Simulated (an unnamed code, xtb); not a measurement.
PBE against PBE0 for H6S2Si2 (SMILES [SiH3]SS[SiH3]), multiplicity 1. Each level is taken at its own relaxed geometries (xtb for GFN2-xTB; the unnamed code for the rest; where no basis is named, def2-TZVP; DFT functionals carry a dispersion term only where D3 is named).

The structure compared is the lowest at PBE0 among those that both levels reach and that pass the checks made (modes over 15 cm⁻¹, clear bonding, no singlet with degenerate open orbitals and, where defined, T1 under 0.022 for singlets or 0.03 for open shells and <S²> within 0.1 of the pure value). Its geometry at PBE:

```xyz
10

Si     1.7635    -0.9823     0.5502
S     -0.1407    -1.6021    -0.2560
S     -1.3475    -0.2927     0.8657
Si    -1.5570     1.2450    -0.6349
H      2.0123     0.4614     0.2610
H      2.7787    -1.8355    -0.1428
H      1.8069    -1.2165     2.0235
H     -2.2168     0.6958    -1.8558
H     -0.2242     1.8146    -0.9941
H     -2.4190     2.2927    -0.0039
```
Charge 0, spin multiplicity 1.

| quantity | GFN2-xTB | PBE | PBE0 |
|---|---|---|---|
| C2h saddle (mode on H/S atoms) above the C2 minimum (kcal/mol) | - | 3.6 | ___ |
| mean Si–H bond (Å) | 1.455 | 1.494 | ___ |
| mean S–S bond (Å) | 2.070 | 2.105 | ___ |
| mean S–Si bond (Å) | 2.157 | 2.159 | ___ |
| highest mode (cm⁻¹) | 2366 | 2183 | ___ |
| harmonic zero-point energy (kcal/mol) | 32.47 | 32.61 | ___ |

**Question.** Estimate the withheld PBE0 values from the levels shown.

**Answer.** 
- C2h saddle (mode on H/S atoms) above the C2 minimum (kcal/mol), PBE0: 3.7
- mean Si–H bond (Å), PBE0: 1.484
- mean S–S bond (Å), PBE0: 2.082
- mean S–Si bond (Å), PBE0: 2.144
- highest mode (cm⁻¹), PBE0: 2248
- harmonic zero-point energy (kcal/mol), PBE0: 33.78

PBE − PBE0: C2h saddle (mode on H/S atoms) above the C2 minimum (kcal/mol) -0.1; mean Si–H bond (Å) +0.010; mean S–S bond (Å) +0.022; mean S–Si bond (Å) +0.015; highest mode (cm⁻¹) -65; harmonic zero-point energy (kcal/mol) -1.17.

A dash: that level gave no like point that passes the checks.

Energy differences are electronic, without zero-point terms. The ab initio and DFT runs are restricted. Only some starts were tried; other isomers or loose complexes may lie lower. Modes are matched by rank, not by symmetry. 

PBE0 is itself an approximate functional, so these are differences between two approximations. Differences are taken before rounding.
Bonds are judged by distance (1.2 times the sum of covalent radii, 1.32 for bridging hydrogen, 1.5 where pieces are held stiffly; atoms across a flat four-ring of two O, N, S or halogen bridges, and doubly bridged s-block atoms, are not joined).
